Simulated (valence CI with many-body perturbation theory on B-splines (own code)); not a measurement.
# No³⁰⁺: M1 decay

Level of theory: configuration interaction combined with many-body perturbation theory (CI+MBPT): four valence electrons over a frozen Dirac-Fock core [Xe] 4f14, a basis of 9 s, 9 p, 10 d, 8 f, 5 g, 3 h, 1 i functions for each j, with the one-electron correlation potential Σ1 (screened to all orders), the two-electron term Σ2, the three-electron term Σ3, Breit, model QED; selected single and double excitations, second order for the rest (own B-spline code, finite nucleus).

The last digits are not significant, and no measured levels were compared; by estimate large intervals hold to a few tenths of a per cent, small ones and those within an open d or f shell to about a per cent. Only levels of the ground parity were solved; by the run's estimate the other parity begins above the list, which can be wrong where configurations are misplaced.

Lines 1 to 50 of 114 in falling wavelength, among levels below 100.537 eV, chosen from the decays that carry over 1 % of a level's rate. Wavelengths and rates use the calculated energies. S is in atomic units (e²a₀⁴ for E2 and M2, e²a₀⁶ for E3), for M1 in squared Bohr magnetons. Weak lines are less certain than strong ones. Lines between different terms over intervals too small for the method are left out, as are lines whose strength nearly cancels. The highest levels of a list are the least certain.

Levels are named by their leading jj configuration (3d3/2^4 stands for four electrons in 3d with j = 3/2), which in mixed levels can hold well under half, so a name can repeat and another be missing. Letters in brackets count levels of one name in rising energy.

```tsv
λ vac (nm)	Upper	Lower	Type	A (s⁻¹)	S (a.u.)
1447	(5d3/2^3 5d5/2) J=3	(5d3/2^3 5d5/2) J=2	M1	3.57e+00	2.81e+00
1181	(5d3/2^2 5d5/2^2) J=6	(5d3/2^2 5d5/2^2) J=5	M1	4.15e+00	3.29e+00
870.4	(5d3/2^3 5d5/2) J=3	(5d3/2^3 5d5/2) J=4	M1	1.16e+01	1.99e+00
301.8	(5d3/2^3 5d5/2) J=2	(5d3/2^3 5d5/2) J=1	M1	4.87e+02	2.48e+00
277.0	(5d3/2^2 5d5/2^2) J=2 [d]	(5d3/2^2 5d5/2^2) J=2 [c]	M1	3.77e+02	1.49e+00
240.9	(5d3/2^2 5d5/2^2) J=2 [b]	(5d3/2^2 5d5/2^2) J=2 [a]	M1	3.35e+02	8.68e-01
158.1	(5d3/2^2 5d5/2^2) J=2 [d]	(5d3/2^2 5d5/2^2) J=2 [b]	M1	2.35e+02	1.72e-01
141.6	(5d3/2^2 5d5/2^2) J=4 [c]	(5d3/2^2 5d5/2^2) J=4 [a]	M1	5.59e+02	5.29e-01
132.1	(5d3/2^2 5d5/2^2) J=2 [d]	(5d3/2^2 5d5/2^2) J=1	M1	1.05e+02	4.48e-02
105.6	(5d3/2^2 5d5/2^2) J=2 [d]	(5d3/2^2 5d5/2^2) J=3 [a]	M1	4.07e+02	8.89e-02
94.26	(5d3/2 5d5/2^3) J=3 [a]	(5d3/2^2 5d5/2^2) J=4 [c]	M1	2.67e+03	5.80e-01
91.17	(5d3/2 5d5/2^3) J=1 [b]	(5d3/2^2 5d5/2^2) J=0 [b]	M1	9.46e+03	7.97e-01
90.48	(5d3/2^2 5d5/2^2) J=0 [b]	(5d3/2^2 5d5/2^2) J=1	M1	6.97e+03	1.91e-01
90.21	(5d3/2 5d5/2^3) J=2 [a]	(5d3/2^2 5d5/2^2) J=2 [d]	M1	2.16e+03	2.94e-01
86.40	(5d3/2 5d5/2^3) J=3 [b]	(5d3/2^2 5d5/2^2) J=2 [d]	M1	3.44e+03	5.76e-01
86.18	(5d3/2 5d5/2^3) J=3 [a]	(5d3/2^2 5d5/2^2) J=2 [c]	M1	2.18e+03	3.62e-01
77.49	(5d5/2^4) J=4	(5d3/2 5d5/2^3) J=3 [c]	M1	3.95e+03	6.13e-01
74.45	(5d3/2^2 5d5/2^2) J=2 [a]	(5d3/2^3 5d5/2) J=3	M1	2.31e+03	1.76e-01
70.81	(5d3/2^2 5d5/2^2) J=2 [a]	(5d3/2^3 5d5/2) J=2	M1	2.46e+04	1.62e+00
70.47	(5d3/2 5d5/2^3) J=3 [b]	(5d3/2^2 5d5/2^2) J=4 [c]	M1	1.30e+03	1.18e-01
70.29	(5d3/2^2 5d5/2^2) J=4 [a]	(5d3/2^3 5d5/2) J=3	M1	9.55e+03	1.11e+00
69.85	(5d3/2 5d5/2^3) J=3 [a]	(5d3/2^2 5d5/2^2) J=2 [b]	M1	3.16e+03	2.80e-01
69.25	(5d3/2^2 5d5/2^2) J=3 [a]	(5d3/2^3 5d5/2) J=3	M1	5.22e+04	4.50e+00
69.20	(5d3/2 5d5/2^3) J=1 [b]	(5d3/2^2 5d5/2^2) J=2 [d]	M1	2.67e+04	9.84e-01
68.91	(5d3/2 5d5/2^3) J=3 [a]	(5d3/2^2 5d5/2^2) J=4 [b]	M1	7.79e+03	6.61e-01
68.53	(5d3/2 5d5/2^3) J=3 [c]	(5d3/2^2 5d5/2^2) J=2 [d]	M1	9.44e+03	7.88e-01
68.22	(5d3/2 5d5/2^3) J=4 [a]	(5d3/2^2 5d5/2^2) J=3 [b]	M1	1.98e+03	2.10e-01
68.05	(5d3/2 5d5/2^3) J=2 [a]	(5d3/2^2 5d5/2^2) J=2 [c]	M1	6.14e+03	3.59e-01
67.47	(5d5/2^4) J=2	(5d3/2 5d5/2^3) J=3 [c]	M1	1.34e+04	7.63e-01
66.09	(5d3/2^2 5d5/2^2) J=3 [a]	(5d3/2^3 5d5/2) J=2	M1	3.74e+04	2.80e+00
65.86	(5d3/2 5d5/2^3) J=3 [b]	(5d3/2^2 5d5/2^2) J=2 [c]	M1	2.24e+03	1.66e-01
65.04	(5d3/2^2 5d5/2^2) J=4 [a]	(5d3/2^3 5d5/2) J=4	M1	8.10e+04	7.44e+00
65.03	(5d3/2 5d5/2^3) J=1 [a]	(5d3/2^2 5d5/2^2) J=2 [b]	M1	8.13e+03	2.49e-01
64.83	(5d3/2^3 5d5/2) J=1	(5d3/2^4) J=0	M1	8.94e+04	2.71e+00
64.58	(5d3/2 5d5/2^3) J=2 [b]	(5d3/2^2 5d5/2^2) J=2 [d]	M1	4.80e+03	2.40e-01
62.80	(5d5/2^4) J=4	(5d3/2 5d5/2^3) J=3 [b]	M1	1.24e+04	1.03e+00
62.25	(5d3/2 5d5/2^3) J=5	(5d3/2^2 5d5/2^2) J=4 [b]	M1	3.94e+04	3.88e+00
61.68	(5d3/2 5d5/2^3) J=4 [a]	(5d3/2^2 5d5/2^2) J=5	M1	8.46e+03	6.63e-01
60.15	(5d3/2 5d5/2^3) J=1 [a]	(5d3/2^2 5d5/2^2) J=1	M1	5.06e+04	1.22e+00
60.05	(5d3/2^2 5d5/2^2) J=5	(5d3/2^3 5d5/2) J=4	M1	4.53e+04	4.00e+00
58.73	(5d3/2^2 5d5/2^2) J=1	(5d3/2^3 5d5/2) J=2	M1	8.60e+04	1.94e+00
58.63	(5d3/2^2 5d5/2^2) J=3 [b]	(5d3/2^3 5d5/2) J=3	M1	1.27e+04	6.63e-01
58.48	(5d3/2 5d5/2^3) J=5	(5d3/2^2 5d5/2^2) J=6	M1	2.03e+04	1.66e+00
58.11	(5d3/2 5d5/2^3) J=3 [c]	(5d3/2^2 5d5/2^2) J=4 [c]	M1	4.93e+04	2.51e+00
57.88	(5d3/2 5d5/2^3) J=4 [a]	(5d3/2^2 5d5/2^2) J=3 [a]	M1	4.52e+04	2.92e+00
57.57	(5d3/2 5d5/2^3) J=6	(5d3/2^2 5d5/2^2) J=6	M1	4.08e+04	3.75e+00
57.52	(5d3/2^2 5d5/2^2) J=4 [b]	(5d3/2^3 5d5/2) J=3	M1	1.83e+04	1.16e+00
57.44	(5d3/2 5d5/2^3) J=2 [a]	(5d3/2^2 5d5/2^2) J=2 [b]	M1	4.40e+04	1.55e+00
57.39	(5d3/2^2 5d5/2^2) J=0 [a]	(5d3/2^3 5d5/2) J=1	M1	2.15e+05	1.50e+00
57.35	(5d3/2^2 5d5/2^2) J=2 [a]	(5d3/2^3 5d5/2) J=1	M1	1.28e+05	4.46e+00
```

Cost: the run behind this took 2.3 min (wall time) on one thread of Arm Neoverse V2. The host was shared with other jobs, which can slow a run.
